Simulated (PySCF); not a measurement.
## NMR problem set

In vacuum, rapidly exchanging positions averaged, one conformer, relativity neglected. NMR shieldings at PBE0/pcSseg-1/GIAO; coordinates at the GFN2-xTB level; PySCF 2.14.0 with density-fitted response routines.

Chemical shifts δ = σref − σ; 1H (31.72 ppm), 13C (186.93 ppm) vs TMS, all at this level. Splittings of carbon signals by F and P are missing where no couplings were computed. Where no couplings were computed, multiplicities follow the n + 1 count of equivalent neighbours, and m marks all less simple cases (inequivalent or close neighbours, rings, F or P nearby). Shifts are as computed. Against solution values, carbons near 30 ppm lie about +3 ppm off and those near 130 ppm about +5 ppm. Of 1211 compounds with measured shifts, 218 miss one by over three times the rms of a fit or turn the order of signals round; such compounds aren't used in these exercises.

**Question.** C10H8O. 1H NMR (500 MHz, computed): δ 8.07 (d, 2H), 7.67 (m, 2H), 7.56 (m, 1H), 7.45 (t, 1H), 7.17 (m, 1H), 6.81 (m, 1H). 13C{1H} NMR (computed): δ 160.3 (C), 146.5 (CH), 135.8 (C), 134.2 (CH), 132.3 (CH), 128.0 (CH), 119.0 (CH), 112.5 (CH). Identify the compound.

**Answer.** 2-phenyl-furan. Rings plus π bonds: 7 (2 rings in the answer). 8 carbon signals for 10 carbons: some carbons are equivalent by symmetry or fast rotation. Carbon types of the structure: 2 × C, 8 × CH, which accounts for all hydrogens. δC 160.3: substituted aromatic carbon next to the ring oxygen. δC 146.5: aromatic CH next to the ring oxygen. δC 135.8: substituted aromatic carbon. δC 134.2, 132.3, 128.0, 119.0, 112.5: aromatic CH.

The data come from this structure; uniqueness wasn't tested.

**Question.** C5H8F2O. 1H NMR (600 MHz, computed): δ 3.93 (m, 1H), 1.67 (m, 3H), 0.87 (m, 2H), 0.60 (m, 2H). 13C{1H} NMR (computed): δ 133.7 (C), 50.0 (CH), 26.3 (CH3), 7.6 (CH2). What is it?

**Answer.** SMILES C1C(OC(C)(F)F)C1. The formula gives 1 degree of unsaturation (1 ring in the answer). 4 carbon signals for 5 carbons: some carbons are equivalent by symmetry or fast rotation. Carbon types of the structure: 1 × C, 1 × CH, 2 × CH2, 1 × CH3, which accounts for all hydrogens. δC 133.7: fully substituted sp3 carbon bonded to 2 F and O; 3 electronegative neighbours deshield it. δC 50.0, 7.6: three-membered-ring carbon. δC 26.3: methyl carbon; a saturated carbon with 1 carbon neighbour and no heteroatom attached. δH 3.93, 0.87, 0.60: hydrogen on a three-membered-ring carbon.

This is the structure that produced the data.

Timing: of two timed runs behind this (PBE0/pcSseg-1 NMR shielding; inputs of 16 to 19 atoms), the shorter took 17 s of wall time and the longer 46 s, on one thread of Arm Neoverse V2 (where recorded). Some hosts were shared with other jobs, which can slow a run.
